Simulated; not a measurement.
The same path of C2H8BN + H2 (14 atoms, charge 0, multiplicity 1) was run twice with different band settings. Lost on the way: H13–H14. Made: B1–H13, N2–H14.

Level of theory: RKS PBE-D4/6-31G* in the program.

Relaxed end points:

```xyz
14
Properties=species:S:1:pos:R:3
B 0.002 0.254 -0.025
N 0.006 0.287 1.386
H -0.843 0.296 1.949
H 0.859 0.317 1.943
C 1.386 0.246 -0.807
H 1.484 -0.677 -1.411
H 1.437 1.080 -1.532
H 2.277 0.313 -0.157
C -1.387 0.217 -0.798
H -1.456 -0.684 -1.437
H -2.274 0.226 -0.140
H -1.476 1.077 -1.489
H 0.055 -3.128 1.890
H 0.045 -2.398 1.706
```

```xyz
14
Properties=species:S:1:pos:R:3
B 0.102 -0.648 -0.051
N -0.026 -0.269 1.577
H -0.224 0.734 1.705
H 0.845 -0.481 2.080
C 1.345 0.234 -0.600
H 1.517 0.013 -1.670
H 1.171 1.329 -0.540
H 2.309 0.030 -0.090
C -1.341 -0.285 -0.692
H -2.191 -0.839 -0.243
H -1.591 0.796 -0.634
H -1.349 -0.540 -1.767
H 0.334 -1.856 -0.019
H -0.788 -0.796 2.024
```

Common settings: spring 5.0 eV/Å²; optimiser quadratic models (default); start path through a guess of the saddle point; force threshold 0.05 eV/Å; iteration limit 60; end points relaxed.

| run | movable images | climbing image |
| --- | --- | --- |
| 1 | 9 | yes |
| 2 | 3 | no |

Problem. What does each run give, and how far can it be trusted?

Solution. Run 1: converged after 53 iterations, highest image 1.684 eV above the first end. The profile has 2 maxima (images 5, 9) with wells between them (image 7): this band takes more than one step, which may be the mechanism or a detour left from its start path. Neighbouring images differ by up to 1.4 eV, so the band resolves the path poorly. A vibrational analysis at the climbing image gives one clearly imaginary mode, 1259i cm⁻¹: a first-order saddle point.
Run 2: converged after 23 iterations, highest image 0.327 eV above the first end. No image climbed, so the highest image needn't sit at the top of the path. A band with more images between the same ends climbed to 1.68 eV, so this one has probably stepped over the top. So few images can step over the top or miss a turn of the path.
The orbitals stay closed-shell, which can raise the energy where a bond breaks towards radicals; this wasn't checked here.

Wall-clock times: PBE-D4/6-31G* relaxation (2 runs, 14 atoms), 63 to 70 s each; PBE-D4/6-31G* vibrational analysis, 2.6 min; PBE-D4/6-31G* path search (2 runs, 14 atoms), 3.5 to 22 min each. They ran on one thread of Arm Neoverse V1. Launch command: `dft run input.yaml --threads 1 --pin off --max-ram 2048MiB --backend cpu --events-out ev --progress --plain --runs-dir out`. The times give a sense of scale, and aren't a controlled comparison. The hosts were shared, so the times are rough. The program was a development build.
